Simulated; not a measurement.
## Two structures, one formula

The two ends of one reaction step of CH7BO3, singlet (PBE0-D4/def2-TZVP).

A:

B1  (-0.763, -0.149, 0.520)
H2  (1.479, -2.879, -0.948)
O3  (-1.057, -1.466, 0.744)
O4  (-1.561, 0.826, 1.044)
H5  (1.434, -2.132, -0.931)
O6  (0.329, 0.180, -0.226)
C7  (0.644, 1.537, -0.466)
H8  (-0.422, -2.051, 0.324)
H9  (-2.291, 0.458, 1.547)
H10  (-0.152, 2.033, -1.027)
H11  (0.798, 2.079, 0.471)
H12  (1.564, 1.563, -1.050)
(Å)

B:

```
atom    x (Å)    y (Å)    z (Å)
  B1  -1.1695  -1.3417   0.6422
  H2  -0.1717  -1.4655   1.2895
  O3  -2.2939  -2.0708   0.8618
  O4  -1.1738  -0.4215  -0.3599
  H5   0.4772   0.3235  -1.0757
  O6   1.3361   0.6797  -1.3334
  C7   1.7118   1.6421  -0.3832
  H8  -2.2108  -2.6965   1.5833
  H9  -2.0096  -0.3895  -0.8372
 H10   1.8085   1.2209   0.6267
 H11   2.6870   2.0345  -0.6773
 H12   1.0086   2.4847  -0.3368
```

Basis: def2-TZVPP; cores frozen in the correlated methods. B3LYP uses VWN-RPA correlation.

(1) Which structure is lower at CCSD(T), and by how much? (Judge from chemistry; the value comes from the calculation.)

T1 diagnostic: at most 0.012.

Results:

(1) By the calculation: A, by 0.926 eV (electronic energy, against the other). By their contacts, A is a complex of CH₅BO₃ ([CH3][O][B]([OH])[OH]) + H₂ and B is a complex of BH₃O₂ ([OH][BH][OH]) + CH₄O ([CH3][OH]).

All methods give the same order:

```json
{"method": "SPW92", "E(B) − E(A) (eV)": "0.930"}
{"method": "PBE-D4", "E(B) − E(A) (eV)": "0.865"}
{"method": "BLYP-D4", "E(B) − E(A) (eV)": "0.906"}
{"method": "r2SCAN-D4", "E(B) − E(A) (eV)": "0.971"}
{"method": "B97M-V", "E(B) − E(A) (eV)": "0.965"}
{"method": "PBE0-D4", "E(B) − E(A) (eV)": "0.885"}
{"method": "B3LYP-D4", "E(B) − E(A) (eV)": "0.915"}
{"method": "r2SCAN0-D4", "E(B) − E(A) (eV)": "0.966"}
{"method": "BHLYP-D4", "E(B) − E(A) (eV)": "0.936"}
{"method": "CAM-B3LYP-D4", "E(B) − E(A) (eV)": "0.922"}
{"method": "wB97X-V", "E(B) − E(A) (eV)": "0.909"}
{"method": "wB97M-V", "E(B) − E(A) (eV)": "0.927"}
{"method": "B2PLYP", "E(B) − E(A) (eV)": "0.896"}
{"method": "PBE-QIDH", "E(B) − E(A) (eV)": "0.917"}
{"method": "RPA on PBE", "E(B) − E(A) (eV)": "0.895"}
{"method": "HF", "E(B) − E(A) (eV)": "0.904"}
{"method": "MP2", "E(B) − E(A) (eV)": "0.956"}
{"method": "CCSD", "E(B) − E(A) (eV)": "0.912"}
{"method": "CCSD(T)", "E(B) − E(A) (eV)": "0.926"}
```

Labels in which every atom is bracketed show which atoms are joined, not bond orders.

For scale, one of the runs: CCSD(T)/def2-TZVPP, 253 basis functions, launched by `dft run in.yaml --threads 8 --pin off --events-out ev --progress --plain --max-ram 19148MiB`. The run took 67 s on 8 CPU threads of an Intel Xeon Platinum 8259CL (shared host), with 6.1 GiB of host memory at its peak.
